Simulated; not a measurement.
Removal energies from the roentgenium ion Rg11+, [Rn] 5f14, by Delta-SCF beside the eigenvalue of the level emptied. All-electron calculation, non-relativistic Kohn-Sham, PBE, spin-polarised, spherical densities, point nucleus. Program: a radial shooting solver on a logarithmic mesh with Libxc functionals. Open shells are filled with parallel spins first.

\begin{tabular}{lrrr}
removed from & final configuration & Delta-SCF (eV) & -eigenvalue (eV) \\ \hline
6p & [Hg] 5f14 6p5 & 213.73 & 204.64 \\
6s & [Xe] 4f14 5d10 5f14 6s1 6p6 & 241.97 & 232.42 \\
5f & [Rn] 5f13 & 266.52 & 252.61 \\
5d & [Xe] 4f14 5d9 5f14 6s2 6p6 & 448.01 & 432.97 \\
\end{tabular}

Time and hardware: 5 timed runs behind this took 0.24 to 0.27 s of wall time each (median 0.26 s), on one thread (processor not recorded).
